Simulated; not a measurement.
Neutral seaborgium, configuration [Rn] 5f14 6d3 7s2 7p1 (not the ground configuration).

Method: Dirac Kohn-Sham, PBEsol, spin-unpolarised, spherical densities, finite nucleus; open shells are shared between the two j in proportion to 2j + 1; Fermi nuclear charge, rms radius 5.97 fm (estimated from 0.836 A^(1/3) + 0.57 fm); computed with a radial shooting solver on a logarithmic mesh with Libxc functionals.

Energy parts (eV):
part                       energy
total                 -1108487.73
kinetic                1494877.30
electron-nucleus      -2989113.03
Hartree                 402600.20
exchange-correlation    -16852.20

Orbitals (lengths in bohr, moments of r in powers of bohr):
orbital      occ.  eigenvalue (eV)   <1/r>
1s1/2           2        -165068.9   162.5
2s1/2           2        -32665.06   42.70
2p1/2           2        -31737.13   42.98
2p3/2           4        -23770.56   26.91
3s1/2           2        -8608.691   15.18
3p1/2           2        -8164.201   15.16
3p3/2           4        -6262.630   10.88
3d3/2           4        -5564.720   10.78
3d5/2           6        -5217.933   10.07
4s1/2           2        -2375.614   6.494
4p1/2           2        -2162.905   6.403
4p3/2           4        -1633.352   4.942
4d3/2           4        -1299.910   4.773
4d5/2           6        -1209.632   4.521
4f5/2           6        -770.4896   4.297
4f7/2           8        -744.5814   4.203
5s1/2           2        -577.9588   2.980
5p1/2           2        -486.2566   2.873
5p3/2           4        -341.5991   2.305
5d3/2           4        -207.7224   2.092
5d5/2           6        -186.7097   1.987
5f5/2           6         -34.4586   1.542
5f7/2           8         -30.7536   1.498
6s1/2           2         -93.0808   1.268
6p1/2           2         -63.3172   1.149
6p3/2           4         -38.0671  0.9036
6d3/2         1.2          -6.9822  0.6111
6d5/2         1.8          -5.4349  0.5619
7s1/2           2          -8.5953  0.4401
7p1/2    0.333333          -3.5290  0.3397
7p3/2    0.666667          -1.7918  0.2563

The highest occupied level is 7p3/2 at -1.792 eV. The electron density at the nucleus is 2.049e+07 e/bohr^3.

Run time: the calculation behind this took 0.18 s of wall time on one thread (processor not recorded).
